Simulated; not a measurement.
Values are calculated unless marked as measured or tabulated.
Species: Ac. Configuration: [Rn] 6d1 7s2. Code: a radial shooting solver on a logarithmic mesh with Libxc functionals. Model: scalar-relativistic Kohn-Sham, PBE, spin-polarised, spherical densities, finite nucleus; open shells are filled with parallel spins first (spin-orbit coupling, left out, can overturn this in heavy ions); Fermi nuclear charge, rms radius 5.6697 fm.

Normalised radial functions P(r) = r R(r), r in bohr:

```
   r/bohr * 6p up (the largest magnitude, 0.783, reaches the edge; | marks zero)
   0.0024                             *
 0.003305                             *
 0.004552                             |*
 0.006268                             |*
 0.008702                             | *
  0.01198                             |  *
   0.0165                             |   *
  0.02273                             |    *
   0.0313                             |    *
  0.04345                             |   *
  0.05983                             |*
   0.0824                         *   |
   0.1135                      *      |
   0.1563                          *  |
   0.2169                             |     *
   0.2987                             |         *
   0.4114                             *
   0.5665               *             |
   0.7802                  *          |
    1.074                             |        *
    1.492                             |                          *
    2.054                             |                          *
    2.829                             |               *
    3.895                             |     *
    5.364                             |*
    7.447                             *
    10.26                             *
    14.12                             *
```

6p up: eigenvalue -20.244 eV, 4 radial nodes at r = 0.0622, 0.177, 0.411, 0.951 bohr, <r> = 1.98 bohr, 90 % of the charge inside 2.86 bohr.

The run behind this took 0.37 s on one thread (processor not recorded).
